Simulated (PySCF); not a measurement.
Compound: [OsCp(CO)2(H2O)]+, C₇H₇O₃Os (charge +1 and singlet state).
Bonds: Os1–C2, Os1–C3, Os1–C4, Os1–C5, Os1–C6, Os1–C12, Os1–C14, Os1–O16, C2–C3, C2–C6, C3–C4, C4–C5, C5–C6, C12–O13, C14–O15. Hydrogens: H7 on C2; H8 on C3; H9 on C4; H10 on C5; H11 on C6; H17, H18 on O16.

Computed by this run: PBE0-D3(BJ)/def2-SVP geometry optimisation, gas phase, def2 core potentials past Kr in PySCF 2.14.0; density fitting, grid level 1; the optimiser is geomeTRIC in internal coordinates, started from a GFN2-xTB structure with every atom displaced at random (about 0.03 Å).

The end geometry, which sets the zero of energy:
```
atom  x, y, z in Å
Os1     0.0737    0.0778   -0.4894
C2     -1.1721   -0.1524    1.3965
C3     -0.5453    1.1141    1.4143
C4      0.8796    0.9167    1.3686
C5      1.1123   -0.5028    1.4270
C6     -0.1375   -1.1612    1.4047
H7     -2.2461   -0.3364    1.4067
H8     -1.0517    2.0800    1.4206
H9      1.6378    1.6965    1.4245
H10     2.0905   -0.9846    1.4433
H11    -0.2948   -2.2395    1.4180
C12     1.6301   -0.2532   -1.5365
O13     2.6143   -0.4307   -2.0837
C14    -0.3023    1.6122   -1.5536
O15    -0.5051    2.5852   -2.1121
O16    -1.1802   -1.2405   -1.7328
H17    -0.7584   -1.9088   -2.2894
H18    -1.9010   -0.8556   -2.2491
```

**Question.** These geometries come from the run, each turned onto the end geometry. Order them by energy, lowest first.
A.
```
atom  x, y, z in Å
Os1     0.1419    0.0688   -0.4966
C2     -1.1848   -0.1455    1.3607
C3     -0.5379    1.1040    1.3917
C4      0.8766    0.9068    1.3567
C5      1.1017   -0.5133    1.4406
C6     -0.1536   -1.1660    1.3751
H7     -2.2642   -0.3330    1.3819
H8     -0.9742    2.1051    1.4472
H9      1.5947    1.7149    1.5290
H10     2.0783   -0.9862    1.5503
H11    -0.3273   -2.2397    1.4171
C12     1.6700   -0.2361   -1.5919
O13     2.6035   -0.4080   -2.2251
C14    -0.2967    1.5941   -1.5550
O15    -0.5577    2.5481   -2.1228
O16    -1.1633   -1.2224   -1.7116
H17    -0.7637   -1.9155   -2.2505
H18    -1.8996   -0.8591   -2.2192
```
B.
```
atom  x, y, z in Å
Os1     0.0911    0.0763   -0.4883
C2     -1.1700   -0.1483    1.3841
C3     -0.5418    1.1169    1.4090
C4      0.8827    0.9160    1.3793
C5      1.1116   -0.5041    1.4408
C6     -0.1379   -1.1591    1.4049
H7     -2.2431   -0.3326    1.3745
H8     -1.0519    2.0803    1.3975
H9      1.6476    1.6872    1.4438
H10     2.0869   -0.9919    1.4611
H11    -0.2970   -2.2372    1.4132
C12     1.6445   -0.2507   -1.5438
O13     2.6210   -0.4264   -2.1053
C14    -0.3067    1.6064   -1.5518
O15    -0.5422    2.5760   -2.1026
O16    -1.1764   -1.2331   -1.7257
H17    -0.7731   -1.9146   -2.2804
H18    -1.9016   -0.8443   -2.2327
```
C.
```
atom  x, y, z in Å
Os1     0.1673    0.0687   -0.5084
C2     -1.1828   -0.1360    1.3614
C3     -0.5698    1.1165    1.3986
C4      0.8830    0.8968    1.3570
C5      1.1035   -0.5235    1.4262
C6     -0.1521   -1.1535    1.3566
H7     -2.2570   -0.3271    1.4205
H8     -0.9738    2.1262    1.5015
H9      1.5645    1.7140    1.5959
H10     2.0797   -0.9869    1.5834
H11    -0.3345   -2.2252    1.4263
C12     1.7016   -0.2279   -1.6283
O13     2.6057   -0.4064   -2.2785
C14    -0.2977    1.5896   -1.5597
O15    -0.5384    2.5215   -2.1517
O16    -1.1707   -1.2250   -1.7247
H17    -0.7692   -1.9216   -2.2612
H18    -1.9156   -0.8834   -2.2368
```
D.
```
atom  x, y, z in Å
Os1     0.2095    0.0707   -0.5264
C2     -1.1717   -0.1436    1.3327
C3     -0.6088    1.1154    1.4063
C4      0.9824    0.9244    1.3959
C5      1.1047   -0.5256    1.4249
C6     -0.1353   -1.1242    1.3481
H7     -2.1845   -0.3361    1.4124
H8     -0.9954    2.0861    1.5564
H9      1.6148    1.6941    1.6893
H10     2.0614   -0.9847    1.6449
H11    -0.3292   -2.2086    1.4638
C12     1.6853   -0.1848   -1.5992
O13     2.5300   -0.3642   -2.2434
C14    -0.2917    1.6484   -1.6188
O15    -0.5012    2.5387   -2.2380
O16    -1.2203   -1.2641   -1.7696
H17    -0.8185   -1.9864   -2.3157
H18    -1.9877   -0.9385   -2.2857
```
E.
```
atom  x, y, z in Å
Os1     0.1159    0.0721   -0.4879
C2     -1.1747   -0.1450    1.3611
C3     -0.5409    1.1171    1.3980
C4      0.8809    0.9112    1.3763
C5      1.1150   -0.5110    1.4484
C6     -0.1431   -1.1629    1.3938
H7     -2.2506   -0.3332    1.3480
H8     -1.0263    2.0957    1.4013
H9      1.6347    1.6940    1.4860
H10     2.0888   -0.9985    1.5017
H11    -0.3090   -2.2393    1.4118
C12     1.6531   -0.2441   -1.5589
O13     2.6136   -0.4135   -2.1624
C14    -0.2997    1.5968   -1.5531
O15    -0.5664    2.5643   -2.1030
O16    -1.1714   -1.2265   -1.7115
H17    -0.7750   -1.9178   -2.2574
H18    -1.9013   -0.8425   -2.2146
```

**Answer.** B (0.002 eV), E (0.022 eV), A (0.087 eV), C (0.237 eV), D (1.454 eV).

In the order of the answer:

```
step  E above end (eV)  largest force (eV/Å)  rms force component (eV/Å)  rms distance from end (Å)  rms bond change (Å)  bond most changed (Å)
   5             0.002                  0.08                       0.024                      0.019                0.001          Os1–C4 +0.003
   3             0.022                  0.95                       0.224                      0.042                0.004          Os1–C4 -0.009
   2             0.087                  0.85                       0.208                      0.065                0.010          Os1–C4 -0.030
   1             0.237                  1.92                       0.535                      0.091                0.019          Os1–C2 +0.043
   0             1.454                  9.91                       2.453                      0.127                0.060           C3–C4 +0.163
```

What follows is the cost of the whole optimisation. Hardware: an AMD EPYC 7R13 with one thread, shared host. Cost: 4.7 min of wall time, 1.0 GiB resident at most.
